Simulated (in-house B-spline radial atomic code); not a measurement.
# Ionising Fr7+ with different functionals

Computed with an all-electron radial atomic-structure program (B-spline basis): scalar-relativistic (spin-free X2C) Hamiltonian, Fermi nucleus of rms radius 5.6951 fm, spin-polarised at highest spin, spherical fractional occupations for the functionals, and exact exchange of hybrids averaged over the configuration. The ionisation energy is the difference of two self-consistent energies, [Xe] 4f14 5d10 6s2 → [Xe] 4f14 5d10 6s1, without Breit or QED terms; ε is the level of the shell that loses the electron (its least bound occupied spin orbital). There is no spin-orbit coupling in this Hamiltonian.

| method | rung | ΔSCF (eV) | -ε(6s) (eV) |
| --- | --- | --- | --- |
| PBE0 | global hybrid | 108.43 | 103.57 |
| B3LYP | global hybrid | 108.88 | 103.59 |
| TPSSh | global hybrid | 108.28 | 102.52 |
| BHandHLYP | global hybrid | 108.09 | 104.86 |
| r2SCAN0 | global hybrid | 108.01 | 103.63 |
| B97-1 | global hybrid | 108.64 | 103.33 |
| HSE06 | range-separated hybrid | 108.43 | 103.16 |
| wB97X | range-separated hybrid | 108.17 | 106.08 |
| CAM-B3LYP | range-separated hybrid | 108.81 | 105.37 |
| LC-wPBE | range-separated hybrid | 108.50 | 106.67 |

**Question.** Among the functionals, which spreads more, the ΔSCF values or the orbital energies?

**Answer.** The orbital energies: ΔSCF values span about 0.87 eV and the orbital energies 4.15 eV; here energy differences depend much less on the functional than eigenvalues do.

**Question.** How do they compare with the NIST value?

**Answer.** NIST lists 106 eV ± 2.1 (tabulated theory, ground level to ground level). Errors run from +2.01 to +2.88 eV; all lie within about twice that uncertainty, so the table can't rank the methods.

Run times: 10 timed runs behind this took 0.66 to 3.8 s of wall time each (median 0.83 s), on one thread (processor not recorded).
